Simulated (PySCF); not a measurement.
Choosing a molecule for a target property.

All species are isolated and taken at one optimised geometry, non-relativistic unless stated; the electronic structure was computed with PySCF and density fitting.

Dipoles, sizes and rotational constants follow the conformer. The torsions of the flexible species, by atom-mapped SMILES:
- `[CH3:1][O:2][SiH2:3][c:4]1[cH:5][cH:6][c:7]([SiH2:8][NH2:9])[o:10]1`: C1–O2–Si3–C4 65°, O2–Si3–C4–C5 -24°, C6–C7–Si8–N9 -22°, H–N9–Si8–C7 175°, H–N9–Si8–C7 -46°
- `[CH3:1][SiH2:2][N:3]([SiH3:4])[CH2:5][C:6]#[C:7][C:8](=[O:9])[OH:10]`: C1–Si2–N3–Si4 69°, Si2–N3–C5–C6 74°, H–O10–C8–C7 180°
- `[O:1]=[C:2]([OH:3])[C:4]#[C:5][CH2:6][CH2:7][N:8]([SiH3:9])[SiH3:10]`: C5–C6–C7–N8 180°, C6–C7–N8–Si9 82°, H–O3–C2–O1 0°
- `[CH3:1][Si@H:2]1[Si@@H:3]([Cl:4])[Si@H:5]([OH:6])[Si@@H:7]1[Cl:8]`: H–O6–Si5–Si3 -159°
- `[CH3:1][O:2]/[CH:3]=[CH:4]\[Si@H:5]([C:6]#[N:7])[CH2:8][O:9][SiH3:10]`: C1–O2–C3–C4 -169°, C3–C4–Si5–C6 56°, C4–Si5–C8–O9 -64°, Si5–C8–O9–Si10 180°
- `[CH3:1][O:2]/[CH:3]=[CH:4]/[Si@H:5]([C:6]#[N:7])[CH2:8][O:9][SiH3:10]`: C1–O2–C3–C4 1°, C3–C4–Si5–C6 143°, C4–Si5–C8–O9 -61°, Si5–C8–O9–Si10 175°

**Question.** Wanted: dipole moment between 2 D and 3 D (PBE0/pcSseg-1) and HOMO–LUMO gap below 6.1 eV (PBE0/pcSseg-1), at GFN2-xTB geometries. Which candidate meets both?
A. `O=C(O)C#CCCN([SiH3])[SiH3]`
B. `CO[SiH2]c1ccc([SiH2]N)o1`
C. `N#C[Si@H](CO[SiH3])/C=C/OC`
D. `C[SiH2]N([SiH3])CC#CC(=O)O`
E. `CO/C=C\[Si@H](C#N)CO[SiH3]`
F. `O[Si@H]1[Si@H](Cl)[Si@H](C)[Si@H]1Cl`

**Answer.** A. Computed values:
```csv
species,dipole moment,HOMO–LUMO gap
O[Si@H]1[Si@H](Cl)[Si@H](C)[Si@H]1Cl,0.77 D,4.83 eV
C[SiH2]N([SiH3])CC#CC(=O)O,1.31 D,5.89 eV
O=C(O)C#CCCN([SiH3])[SiH3],2.37 D,6.03 eV
CO[SiH2]c1ccc([SiH2]N)o1,2.71 D,6.22 eV
N#C[Si@H](CO[SiH3])/C=C/OC,3.43 D,6.84 eV
CO/C=C\[Si@H](C#N)CO[SiH3],4.26 D,6.46 eV
```

Run times: 6 timed runs behind this (PBE0/pcSseg-1 NMR shielding; inputs of 16 to 21 atoms) needed 52 s to 2.2 min of wall time each (median 94 s), on one thread of various Arm Neoverse processors. The hosts were shared with other jobs, which can slow a run.
